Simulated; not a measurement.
Reactions of C₂H₈FNSi (`C[SiH2]C(N)F`).

Isolated molecules relaxed with PBE0-D4/def2-TZVP; ΔE leaves out vibrations. CBS: MP2 limit from def2 TZ/QZ plus the TZ coupled-cluster correction, frozen cores. This one scheme is used for every species. DFT in def2-TZVPP. B3LYP here is the variant with VWN-RPA as its local correlation; programs differ in this. For Br, Ga outer-core shells are correlated without core-valence functions, which leaves a few kJ/mol of doubt a bond. Scalar relativity is left out up to krypton. Each species was taken in one conformer, which may not be the lowest.

```json
{"reaction": "`C[SiH2]C(N)F` + H–F → `C[SiH2]C(F)F` + NH₃", "B3LYP-D4 (eV)": "0.22", "ωB97X-V (eV)": "0.21", "CCSD(T)/CBS(def2) (eV)": "0.30"}
{"reaction": "`C[SiH2]C(N)F` + `[SH][GaH2]` → `C[SiH2][S][GaH2]` + `NCF`", "B3LYP-D4 (eV)": "-0.90", "ωB97X-V (eV)": "-0.88", "CCSD(T)/CBS(def2) (eV)": "-0.95"}
{"reaction": "`C[SiH2]C(N)F` + HBr → `C[SiH2]Br` + `NCF`", "B3LYP-D4 (eV)": "-1.24", "ωB97X-V (eV)": "-1.26", "CCSD(T)/CBS(def2) (eV)": "-1.29"}
{"reaction": "`C[SiH2]C(N)F` + `N[SiH2]F` → `C[SiH2]N[SiH2]F` + `NCF`", "B3LYP-D4 (eV)": "-0.83", "ωB97X-V (eV)": "-0.82", "CCSD(T)/CBS(def2) (eV)": "-0.86"}
{"reaction": "`C[SiH2]C(N)F` + `O[CH2][ZnH]` → `CO[CH2][ZnH]` + `NC(F)[SiH3]`", "B3LYP-D4 (eV)": "0.71", "ωB97X-V (eV)": "0.69", "CCSD(T)/CBS(def2) (eV)": "0.76"}
{"reaction": "`C[SiH2]C(N)F` + `BO` → `BO[SiH2]C` + `NCF`", "B3LYP-D4 (eV)": "-1.17", "ωB97X-V (eV)": "-1.15", "CCSD(T)/CBS(def2) (eV)": "-1.18"}
{"reaction": "`C[SiH2]C(N)F` + `N[SiH](F)S` → `CS[SiH](N)F` + `NC(F)[SiH3]`", "B3LYP-D4 (eV)": "0.57", "ωB97X-V (eV)": "0.58", "CCSD(T)/CBS(def2) (eV)": "0.60"}
{"reaction": "`C[SiH2]C(N)F` + `OCF` → `NC(F)OCF` + `C[SiH3]`", "B3LYP-D4 (eV)": "0.10", "ωB97X-V (eV)": "0.03", "CCSD(T)/CBS(def2) (eV)": "0.11"}
{"reaction": "`C[SiH2]C(N)F` + `CBN` → `CBN[SiH2]C` + `NCF`", "B3LYP-D4 (eV)": "-0.68", "ωB97X-V (eV)": "-0.67", "CCSD(T)/CBS(def2) (eV)": "-0.71"}
{"reaction": "`C[SiH2]C(N)F` + HBr → `C[SiH2]C(F)Br` + NH₃", "B3LYP-D4 (eV)": "0.12", "ωB97X-V (eV)": "0.16", "CCSD(T)/CBS(def2) (eV)": "0.08"}
```

Largest T1 diagnostic: 0.014, for `O[CH2][ZnH]`.

Wall times of runs on species here (2 to 15 atoms): PBE0-D4/def2-TZVPP single point (24 runs), 0.15 to 6.5 s each on 2 to 4 threads; wB97X-V/def2-TZVPP single point (24 runs), 0.4 to 15 s each on 2 to 4 threads; PBE0-D4/def2-TZVP relaxation (24 runs), 0.76 to 47 s each on 2 to 4 threads, plus one NVIDIA H100 GPU for 2 of the runs; PBE0-D4/def2-TZVP vibrational analysis (19 runs), 1.2 s to 3.6 min each on 2 to 4 threads, plus one NVIDIA H100 GPU for one of the runs. They ran on various AMD EPYC, Arm Neoverse and Intel Xeon processors (where recorded). Some hosts and some GPUs were shared, so the times are rough. The program was a development build.
